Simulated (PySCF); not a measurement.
**Input and output**

[Dy(C6H6)Cl2]+ (singlet in the valence; each metal's 4f electrons, 9 of them, lie in its core potential, out of spins and levels). PySCF 2.14.0, RKS r2SCAN, Dy lcecp-1-SVP with ECP55, C def2-SVP, H def2-SVP, Cl def2-SVP; non-relativistic Hamiltonian with scalar-relativistic core potentials where named; density fitting; no spin-orbit coupling. Purpose: all atoms moved at random, sigma 0.03 A.

```python
mol = gto.M(atom='''
Dy    -0.05305     0.00016    -0.45638
C      1.25584     0.69706     2.00770
C     -0.00906     1.38905     2.03823
C     -1.21042     0.72812     2.04355
C     -1.19844    -0.73881     1.99723
C      0.00478    -1.41972     1.98825
C      1.25292    -0.70816     2.04654
H      2.20316     1.28114     1.99461
H     -0.04490     2.49506     2.00350
H     -2.20735     1.22054     2.01874
H     -2.16688    -1.16770     2.04071
H      0.01663    -2.53909     2.02481
H      2.17279    -1.25403     1.98641
Cl     2.12740     0.02634    -1.66859
Cl    -2.14341    -0.00994    -1.71326''',
    basis={'Dy': 'lcecp-1-SVP', 'C': 'def2-SVP', 'H': 'def2-SVP', 'Cl': 'def2-SVP'},
    ecp={'Dy': 'lcecp-1-SVP'},
    charge=1, spin=0)
mf = dft.RKS(mol, xc='R2SCAN')
mf.grids.atom_grid = (50, 194)  # f atoms: unpruned, at least (60, 302)
mf = mf.density_fit()  # fitting sets: Dy AutoAux, C def2-universal-JKFIT, H def2-universal-JKFIT, Cl def2-universal-JKFIT
mf.conv_tol = 1e-08; mf.max_cycle = 55
mf.kernel(dm0)  # dm0: converged density of the relaxed state
mf.nuc_grad_method().kernel()
```

Run from Python with OMP_NUM_THREADS=4; the lines above give its settings. Where DIIS fails, smearing, a level shift and second-order steps follow.
It took 11 s on 4 threads of Arm Neoverse V2 (shared host), from an already converged density.

Where do the frontier levels lie, over both spins?

HOMO -11.47 eV, LUMO -7.93 eV. The 4f levels lie in the core potential and are missing.

What are the Mulliken charges and spins?


```tsv
atom	charge (e)	spin (e)
Dy1	1.013	0.000
C2	-0.069	0.000
C3	-0.076	0.000
C4	-0.061	0.000
C5	-0.031	0.000
C6	-0.122	0.000
C7	0.036	0.000
H8	0.141	0.000
H9	0.133	0.000
H10	0.138	0.000
H11	0.110	0.000
H12	0.143	0.000
H13	0.118	0.000
Cl14	-0.248	0.000
Cl15	-0.225	0.000
```
The spin of the 4f electrons in the core isn't counted.

What forces act on the atoms (eV/Å)?


```
Dy   0.60  0.03 -0.56
C   -0.55  0.31  0.37
C    1.42  1.21 -0.34
C   -1.11 -2.58 -0.33
C    0.19  2.95  0.43
C    1.04 -0.89  0.47
C   -1.30  0.48 -0.68
H   -0.52 -0.40 -0.01
H    0.31 -0.32  0.14
H    0.68 -0.02  0.13
H   -0.98 -1.11 -0.13
H    0.01  0.77 -0.14
H    0.76 -0.44  0.15
Cl  -0.69 -0.01  0.40
Cl   0.13  0.01  0.11
```
Forces carry noise of the integration grid, about 0.01 to 0.03 eV/Å.

How does its energy compare with the relaxed singlet of charge +1 in vacuum?

It lies 0.286 eV higher.

An lcecp potential fixes the number of 4f electrons, so in runs with it no electron can move into or out of that shell.
